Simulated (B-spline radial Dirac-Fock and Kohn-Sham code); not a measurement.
## At⁴⁺: M5-N67N67 lines in intermediate coupling

System: the At⁴⁺ ion, [Xe] 4f14 5d10 6s2 6p1.

Method: ΔSCF Dirac-Fock with Breit, self-energy and vacuum polarisation, finite nucleus, configuration average. Computed with a radial finite-basis atomic code. The two-hole levels come from diagonalising the Coulomb interaction among the jj configurations; intensities are independent-particle Coulomb rates. Kinetic energies are from the vacuum level. Electron correlation is not included. Open outer shells are spectators and are not coupled to the holes.

```
kinetic energy (eV)  J  leading jj holes (weight)  leading LS term (weight)
             2269.3  0                N6N6 (0.86)                ¹S0 (0.79)
             2279.7  2                N6N6 (0.83)                ¹D2 (0.49)
             2282.7  1                N6N7 (1.00)                ³P1 (1.00)
             2284.0  6                N6N7 (0.95)                ¹I6 (0.97)
             2284.4  4                N6N6 (0.98)                ³H4 (0.60)
             2285.1  0                N7N7 (0.86)                ³P0 (0.79)
             2285.6  2                N6N7 (0.73)                ³P2 (0.55)
             2289.6  3                N6N7 (1.00)                ³F3 (1.00)
             2290.0  4                N6N7 (0.98)                ³H4 (0.35)
             2291.5  5                N6N7 (1.00)                ³H5 (1.00)
             2291.9  2                N7N7 (0.88)                ¹D2 (0.48)
             2296.0  4                N7N7 (1.00)                ³F4 (0.60)
             2297.4  6                N7N7 (0.95)                ³H6 (0.97)
```

The intensity is shared as follows: 2284.0 eV 44.3 %, 2297.4 eV 20.3 %, 2296.0 eV 9.3 %, 2291.5 eV 9.2 %, 2290.0 eV 6.6 %, 2291.9 eV 3.7 %, 2289.6 eV 2.7 %, 2285.6 eV 1.1 %, 2279.7 eV 1.1 %, 2284.4 eV 0.6 %, 2285.1 eV 0.4 %, 2269.3 eV 0.3 %, 2282.7 eV 0.3 %.

The strongest line, by its leading LS label ¹I6, lies at 2284.0 eV. The mean weight of the leading component is 0.92 in jj and 0.74 in LS coupling, so jj labels describe these levels better.

Run: 90 s of CPU time on 1 thread of Intel(R) Xeon(R) Platinum 8259CL CPU @ 2.50GHz (shared host), peak memory 0.64 GiB.
